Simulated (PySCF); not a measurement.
Here is a job for PySCF.
```python
from pyscf import gto, scf, dft

mol = gto.Mole()
mol.atom = '''
    C     1.49761263    0.16353966   -0.58909228
    Se   -0.00641801   -0.21359841    0.38267030
    C    -1.33162899    0.55167442   -0.83254576
    H     2.42913506   -0.14745875   -0.15117942
    H     1.49762313    1.05842432   -1.18733177
    H    -1.15487641    1.62127093   -0.92096503
    H    -1.23025095    0.07022799   -1.80212363
    H    -2.31932019    0.36859686   -0.41936231
'''
mol.basis = 'def2-svp'
mol.spin = 1
mol.verbose = 4
mol.build()

mf = dft.UKS(mol)
mf.xc = 'scan'
mf.kernel()
mf.analyze()
```

Question: Give the <S^2> at the level PySCF with SCAN/def2-SVP.

Answer: 0.756

Question: What is the computed nuclear repulsion energy (SCAN/def2-SVP)?

Answer: 178.2176 Eh

Question: What total energy does SCAN/def2-SVP give?

Answer: -67498.4787 eV

Question: Estimate the number of basis functions that SCAN/def2-SVP returns for this input.

Answer: 85

Question: Give the dipole moment at the level SCAN/def2-SVP.

Answer: 1.28 D

Question: What is the computed HOMO energy (SCAN/def2-SVP)?

Answer: -4.22 eV

These values belong to the state on which the SCF converged, which isn't shown to be the lowest.

Question: Roughly what does it cost on one core?

Answer: roughly 14 core-seconds.
